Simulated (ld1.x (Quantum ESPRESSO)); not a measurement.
# PBE PAW dataset for radium (Ra), scalar-relativistic all-electron reference.

* Element: Ra
* Generator: ld1.x (Quantum ESPRESSO) 7.5
* Type: PAW
* Functional: PBE
* Relativity: scalar-relativistic
* Frozen core: [Xe] 4f14 5d10
* Valence charge: 10
* Reference configuration: 6s2 6p6 6d0.5 7s1.5 7p0
* Partial waves: 6s (bound): rcut 2.15, rcutus 2.35 bohr; 7s (bound): rcut 2.15, rcutus 2.35 bohr; 6p (bound): rcut 3.15, rcutus 3.75 bohr; 7p (bound, empty): rcut 3.15, rcutus 3.75 bohr; 6d (bound): rcut 4.45, rcutus 4.75 bohr; 6d channel at 0.7 Ry: rcut 4.45, rcutus 4.75 bohr
* Local potential: all-electron potential smoothed inside 4.40 bohr (lloc = -2)
* Core correction: Bessel-smoothed model core inside 1.66 bohr
* Augmentation charge: PSQ, inside the norm-conserving radii

Poles of the logarithmic derivatives, all-electron (AE) and pseudo (PS). s: poles at 0.2, 2.4 (AE) and 0.2, 2.4 (PS) Ry. p: poles at -1.2, 0.7, 3.2 (AE) and -1.2, 0.7, 3.2 (PS) Ry. d: poles at 0.1, 1.8, 4.5 (AE) and 0.1, 1.7, 4.5 (PS) Ry. Test radius 5.16 bohr.

- Cutoffs needed: 8 Ry and 12 Ry (the cutoffs (Ry, on a coarse ladder) from which the occupation-weighted sum of valence levels, in a spherical-Bessel basis at the reference potential, stays within 10 and 1 mRy of its value at 400 Ry)
- Ghost test: no extra level below or beside the all-electron valence levels (s, p, d, f tested) (spherical-Bessel basis up to 400 Ry, 20 bohr box)
- Configuration tests: test run stopped at test 3 of 7 (negative rho)
- Lowest eigenvalue of the overlap operator: 0.07 (p channel)
- Density cutoff estimated by the generator: 74 Ry

Run time: the run behind this took 1.5 s of wall time on one thread (processor not recorded).
